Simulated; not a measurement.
C$_{2}$H$_{5}$NOSSi (`C#C[Si](N)(O)S`). Total charge 0; spin multiplicity 1. The geometry is a stationary point of PBE0-D4/def2-TZVP. It is one conformer, not always the lowest.

```xyz
11

C    -1.535    0.616   -1.954
C    -0.878    0.335   -0.982
Si    0.083   -0.120    0.503
N     1.600    0.613    0.363
O    -0.729    0.348    1.848
S     0.305   -2.231    0.670
H    -2.112    0.863   -2.816
H     2.363    0.340    0.959
H     1.693    1.555    0.018
H    -1.634    0.046    1.946
H     0.844   -2.365   -0.554
```

Problem. What is the dipole moment at PBE/def2-TZVPP? (Estimate.)

Solution. The calculation gave: 1.40 D, with components (0.00, 1.00, -0.99) D in this frame, pointing from negative to positive charge.

Problem. And with r2SCAN, B3LYP, ωB97M-V? (An estimate is asked.)

Solution. Computed: r2SCAN 1.50 D, B3LYP 1.46 D, ωB97M-V 1.50 D.

Problem. Give the Mulliken charges with PBE, ωB97M-V, B3LYP in def2-TZVPP. (Estimate.)

Solution. Computed: 
```tsv
atom	PBE	ωB97M-V	B3LYP
C1	-0.04	-0.06	0.00
C2	-0.33	-0.38	-0.43
Si3	0.51	0.62	0.64
N4	-0.36	-0.34	-0.38
O5	-0.32	-0.35	-0.37
S6	-0.28	-0.26	-0.29
H7	0.20	0.23	0.24
H8	0.16	0.13	0.15
H9	0.15	0.12	0.14
H10	0.19	0.18	0.19
H11	0.12	0.12	0.11
```

B3LYP here is the variant with VWN-RPA as its local correlation; programs differ in this.

Wall times of runs on this molecule (11 atoms): PBE0-D4/def2-TZVPP single point, 4.3 s; B97M-V/def2-TZVPP single point, 13 s; wB97M-V/def2-TZVPP single point, 16 s; PBE0-D4/def2-TZVP relaxation, 53 s; PBE0-D4/def2-TZVP vibrational analysis, 3.8 min. They ran on 4 threads of Arm Neoverse V1. The hosts were shared with other jobs. The program was a development build.
